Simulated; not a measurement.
Q: The mean radii <r> (bohr) of the occupied orbitals of an atom or ion are listed with their occupations. All-electron calculation, Dirac Kohn-Sham, PBE, spin-unpolarised, spherical densities, finite nucleus; Fermi nuclear charge, rms radius of each element as measured or else 0.836 A^(1/3) + 0.57 fm. Program: a radial shooting solver on a logarithmic mesh with Libxc functionals.

orbital  occ.      <r>
1s1/2       2  0.01181
2s1/2       2  0.04866
2p1/2       2  0.03877
2p3/2       4  0.05031
3s1/2       2   0.1274
3p1/2       2   0.1188
3p3/2       4   0.1394
3d3/2       4   0.1196
3d5/2       6   0.1255
4s1/2       2   0.2746
4p1/2       2   0.2712
4p3/2       4   0.3103
4d3/2       4   0.3037
4d5/2       6   0.3148
4f5/2       6   0.2970
4f7/2       8   0.3023
5s1/2       2   0.5567
5p1/2       2   0.5724
5p3/2       4   0.6542
5d3/2       4   0.7131
5d5/2       6   0.7408
6s1/2       2    1.219
6p1/2       2    1.346
6p3/2       4    1.599
5f5/2       6    1.021
5f7/2       6    1.053

Name the element and its charge. Open shells, if any, fill j = l - 1/2 first.

A: Z = 101, mendelevium, charge +3: Md3+ in [Rn] 5f12. The 1s radius gives Z: for a bare nucleus <r> = (2 gamma + 1)/(2Z) with gamma = sqrt(1 - (Z/c)^2), 0.01164 bohr for Z = 101, and screening makes it slightly larger (0.01181 here). The occupations add up to 98, and the charge is Z minus that.

The calculation behind this took 0.19 s of wall time on one thread (processor not recorded).
